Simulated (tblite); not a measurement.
Species: C6H16NP.
Atom-mapped SMILES: `[CH3:1][N:2]=[P:3]([CH3:4])([CH3:5])[CH:6]([CH3:7])[CH3:8]` (hydrogens: H9, H10, H11 on C1; H12, H13, H14 on C4; H15, H16, H17 on C5; H18 on C6; H19, H20, H21 on C7; H22, H23, H24 on C8)

Computed with GFN2-xTB (tblite), gas phase: L-BFGS steps from a force-field or distance-geometry start until the largest atomic force falls under 0.01 eV/Å.

Step 38: E = -719.3161 eV
```
atom  x, y, z in Å  |  force x, y, z in eV/Å
C1     -2.1730    1.7052    0.5712    0.020   0.002  -0.071
N2     -0.8473    1.2246    0.2349   -0.021  -0.002   0.076
P3     -0.4193   -0.1945   -0.2475   -0.060   0.107  -0.113
C4     -1.2445   -1.6717    0.5150    0.089   0.038  -0.075
C5     -0.5148   -0.6395   -2.0819   -0.012   0.020   0.091
C6      1.3838   -0.3166    0.1290   -0.145  -0.044  -0.033
C7      2.0975    0.7760   -0.6560    0.005  -0.049   0.043
C8      1.6110   -0.1210    1.6203   -0.014   0.015   0.002
H9     -2.9656    0.9676    0.4193   -0.024   0.081   0.015
H10    -2.1925    2.0089    1.6273    0.040  -0.033  -0.158
H11    -2.3984    2.5909   -0.0350   -0.031  -0.092   0.048
H12    -0.6920   -2.5819    0.3081    0.023  -0.069   0.051
H13    -2.2483   -1.7634    0.1038   -0.036   0.030  -0.015
H14    -1.3206   -1.4949    1.5854    0.043  -0.052   0.033
H15    -0.7187    0.2710   -2.6468    0.031  -0.025   0.087
H16     0.4233   -1.0686   -2.4407   -0.157  -0.016   0.092
H17    -1.3273   -1.3470   -2.2564    0.095   0.078   0.010
H18     1.7215   -1.3107   -0.1918    0.057   0.030   0.006
H19     1.7281    1.7438   -0.3256   -0.015  -0.019  -0.023
H20     1.9148    0.6851   -1.7253    0.040  -0.007   0.035
H21     3.1680    0.7212   -0.4688    0.055   0.055  -0.068
H22     1.1475    0.8144    1.9199   -0.054   0.057   0.010
H23     1.1791   -0.9217    2.2186    0.020  -0.047  -0.090
H24     2.6759   -0.0573    1.8310    0.050  -0.060   0.048
```

Step 39: E = -719.3210 eV
```
atom  x, y, z in Å  |  force x, y, z in eV/Å
C1     -2.1664    1.7160    0.5678    0.100   0.028  -0.063
N2     -0.8381    1.2120    0.2716   -0.076  -0.019   0.043
P3     -0.4204   -0.2014   -0.2387   -0.020   0.102  -0.056
C4     -1.2446   -1.6851    0.5097    0.032   0.007  -0.033
C5     -0.5147   -0.6353   -2.0724   -0.037   0.061   0.034
C6      1.3825   -0.3246    0.1296   -0.016   0.005   0.007
C7      2.0789    0.7801   -0.6601    0.035  -0.002   0.076
C8      1.6198   -0.1268    1.6216   -0.005   0.044  -0.015
H9     -2.9642    0.9875    0.4168   -0.061   0.023   0.002
H10    -2.2021    2.0422    1.6166    0.053  -0.038  -0.159
H11    -2.3690    2.5912   -0.0612   -0.033  -0.081   0.046
H12    -0.6889   -2.5952    0.3060    0.015  -0.038   0.047
H13    -2.2455   -1.7784    0.0873    0.007   0.029   0.023
H14    -1.3302   -1.5125    1.5820    0.039  -0.061  -0.027
H15    -0.6918    0.2829   -2.6371    0.044  -0.073   0.103
H16     0.4153   -1.0889   -2.4239   -0.180  -0.003   0.088
H17    -1.3452   -1.3205   -2.2534    0.105   0.079   0.002
H18     1.7397   -1.3139   -0.1903   -0.020   0.074  -0.005
H19     1.6777    1.7443   -0.3399    0.054  -0.160  -0.082
H20     1.9097    0.6704   -1.7333    0.074   0.026   0.154
H21     3.1519    0.7551   -0.4561   -0.086   0.061  -0.116
H22     1.1407    0.8037    1.9208   -0.006  -0.026   0.018
H23     1.2044   -0.9379    2.2220    0.055   0.031  -0.127
H24     2.6890   -0.0448    1.8224   -0.074  -0.070   0.037
```

Step 40: E = -719.3231 eV
```
atom  x, y, z in Å  |  force x, y, z in eV/Å
C1     -2.1677    1.7114    0.5613   -0.084  -0.065  -0.050
N2     -0.8517    1.2074    0.2645    0.247   0.006   0.012
P3     -0.4226   -0.1982   -0.2441    0.103  -0.112   0.019
C4     -1.2389   -1.6816    0.5067   -0.012  -0.053   0.009
C5     -0.5205   -0.6317   -2.0695   -0.021   0.054   0.070
C6      1.3805   -0.3276    0.1289    0.105   0.060   0.055
C7      2.0811    0.7794   -0.6559   -0.026  -0.106   0.055
C8      1.6210   -0.1264    1.6229   -0.028   0.046  -0.105
H9     -2.9707    0.9895    0.4151   -0.108  -0.035   0.001
H10    -2.1971    2.0388    1.6017    0.019   0.033   0.096
H11    -2.3682    2.5792   -0.0632   -0.102   0.161  -0.128
H12    -0.6877   -2.5964    0.3064    0.002  -0.005   0.027
H13    -2.2424   -1.7703    0.0866    0.030   0.011   0.053
H14    -1.3194   -1.5089    1.5804    0.022  -0.057  -0.056
H15    -0.6986    0.2840   -2.6280    0.034   0.067  -0.004
H16     0.3990   -1.0912   -2.4271   -0.045  -0.039   0.050
H17    -1.3516   -1.3095   -2.2441   -0.036  -0.028  -0.027
H18     1.7548   -1.3137   -0.1846   -0.117   0.090  -0.023
H19     1.6816    1.7370   -0.3296   -0.003  -0.017  -0.066
H20     1.9167    0.6752   -1.7294    0.046   0.022   0.118
H21     3.1500    0.7535   -0.4512    0.035   0.048  -0.084
H22     1.1447    0.8073    1.9180    0.002  -0.054   0.038
H23     1.2045   -0.9379    2.2200    0.038   0.033  -0.087
H24     2.6915   -0.0494    1.8220   -0.101  -0.060   0.028
```

Task: Estimate the geometry and energy of step 41. (The exact step hangs on the optimiser's Hessian estimate; all steps are aligned on step 40, rigid shifts and turns removed.)

Result: E = -719.3278 eV, largest force 0.116 eV/Å
```
atom  x, y, z in Å  |  force x, y, z in eV/Å
C1     -2.1640    1.7157    0.5617   -0.013  -0.025  -0.043
N2     -0.8416    1.2062    0.2781    0.062   0.011   0.012
P3     -0.4216   -0.2005   -0.2404    0.051  -0.046   0.031
C4     -1.2416   -1.6865    0.5062   -0.001  -0.033   0.004
C5     -0.5188   -0.6311   -2.0679   -0.036   0.034   0.034
C6      1.3806   -0.3272    0.1302    0.073   0.059   0.034
C7      2.0757    0.7800   -0.6564    0.013  -0.040   0.040
C8      1.6228   -0.1262    1.6219   -0.014   0.020  -0.051
H9     -2.9677    0.9932    0.4151   -0.068  -0.013  -0.007
H10    -2.2000    2.0473    1.6038    0.032   0.012  -0.006
H11    -2.3620    2.5843   -0.0694   -0.057   0.049  -0.054
H12    -0.6873   -2.5994    0.3068    0.004  -0.011   0.022
H13    -2.2440   -1.7782    0.0843    0.034   0.018   0.039
H14    -1.3266   -1.5168    1.5798    0.032  -0.046  -0.048
H15    -0.6887    0.2861   -2.6292    0.035   0.027   0.028
H16     0.4012   -1.0959   -2.4209   -0.071  -0.022   0.059
H17    -1.3521   -1.3077   -2.2494    0.005   0.021  -0.005
H18     1.7495   -1.3125   -0.1877   -0.070   0.055  -0.016
H19     1.6682    1.7389   -0.3382    0.022  -0.069  -0.061
H20     1.9127    0.6689   -1.7290    0.055   0.025   0.099
H21     3.1464    0.7635   -0.4514   -0.021   0.045  -0.086
H22     1.1422    0.8039    1.9206   -0.001  -0.046   0.032
H23     1.2122   -0.9415    2.2180    0.030   0.033  -0.079
H24     2.6929   -0.0447    1.8212   -0.095  -0.057   0.020
```

The energy changes by -0.0047 eV. The first-order estimate −F·Δx gives -0.0068 eV and the mean of the old and new forces, exact on a quadratic surface, -0.0047 eV. The step makes an angle of 73° with the force vector and moves no atom by more than 0.017 Å.

What follows is the cost of the whole relaxation. Time: 1.1 s. Hardware: an Arm Neoverse V1 with one thread, no GPU, shared host.
